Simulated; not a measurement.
Computed with an electronic-structure code on PBE0-D4/def2-TZVP structures; ΔE is electronic, products minus reactants. CCSD(T)/CBS is the MP2 limit (def2-TZVPP, def2-QZVPP) plus CCSD(T) − MP2 in def2-TZVPP, frozen cores. DFT in def2-TZVPP. B3LYP here is the variant with VWN-RPA as its local correlation; programs differ in this. For Br, Mg, Se outer-core shells are correlated without core-valence functions, which leaves a few kJ/mol of doubt a bond. Scalar relativity is left out up to krypton. One conformer a species, not always the lowest.

Reaction (substitution at a C–Mg bond): `[CH3][Mg][Br]` + `C[Se][SiH2]O` → `CO[SiH2][Se]C` + `[MgH][Br]`

`[CH3][Mg][Br]`:

```xyz
6

C     0.611    0.314    0.550
Mg   -0.824   -0.423   -0.742
Br   -2.453   -1.259   -2.208
H     1.053    1.240    0.171
H     1.425   -0.403    0.694
H     0.188    0.532    1.535
```

`C[Se][SiH2]O`:

```xyz
10

C    -0.032    1.171    1.357
Se    0.344   -0.749    1.437
Si    0.325   -1.107   -0.785
O    -1.161   -0.762   -1.410
H    -0.987    1.339    0.864
H     0.769    1.691    0.836
H    -0.085    1.520    2.387
H     0.678   -2.539   -0.953
H     1.325   -0.243   -1.473
H    -1.177   -0.321   -2.261
```

`CO[SiH2][Se]C`:

Cartesian coordinates in Å:
```
C 1.323 -0.316 1.439
O 0.051 -0.883 1.652
Si -1.122 -0.912 0.507
Se -1.662 1.113 -0.359
C -0.321 1.159 -1.787
H 1.926 -0.488 2.331
H 1.248 0.763 1.268
H 1.831 -0.776 0.582
H -0.681 -1.745 -0.647
H -2.320 -1.453 1.182
H -0.651 1.914 -2.499
H -0.274 0.190 -2.281
H 0.653 1.433 -1.389
```

`[MgH][Br]`:

Z-matrix (Å, degrees):
```
Mg
Br 1 2.340
H 1 1.686 2 180.0
```

```tsv
level	ΔE (kJ/mol)	difference from CCSD(T)/CBS
r2SCAN-D4	80.6	-7.3
ωB97M-V	78.0	-9.9
r2SCAN	82.0	-5.9
PBE0	81.9	-6.0
B3LYP	80.4	-7.5
HF/def2-TZVPP	64.8	-23.1
HF/def2-QZVPP	64.7	-23.2
SCS-MP2/def2-QZVPP	85.5	-2.4
HF/CBS(def2)	64.7	-23.2
CCSD/CBS(def2)	87.2	-0.7
CCSD(T)/CBS	87.9	0
```

Largest T1 diagnostic among the species: 0.010.

In def2-TZVPP, CCSD(T) changes the Hartree–Fock value by +15.1 kJ/mol (the triples alone add +0.7 kJ/mol) and MP2 changes it by +23.8 kJ/mol. The D4 term adds −7.3 kJ/mol with B3LYP and −4.2 kJ/mol with PBE0; it sums over pairs of atoms, weighted by their polarisabilities, and B3LYP, whose exchange is more repulsive, gets the larger term.

CCSD(T)/CBS has its own doubt, a few kJ/mol and more with outer-core shells, so smaller differences from it don't rank the levels.

Wall-clock times of runs on species here (3 to 13 atoms): CCSD(T)/def2-QZVPP single point, 2 s on one NVIDIA H100 GPU, with 2 threads; wB97M-V/def2-TZVPP single point (4 runs), 2.9 to 16 s each on 2 to 4 threads, plus one NVIDIA H100 GPU for one of the runs; MP2/def2-QZVPP single point (3 runs), 5 to 20 s each on 2 to 4 threads, plus one NVIDIA H100 GPU for one of the runs; PBE0-D4/def2-TZVP vibrational analysis (2 runs), 14 s to 1.8 min each on 2 threads. They ran on AMD EPYC 7R13 or Arm Neoverse V2 (where recorded). Some hosts and some GPUs were shared with other jobs. The program was a development build.
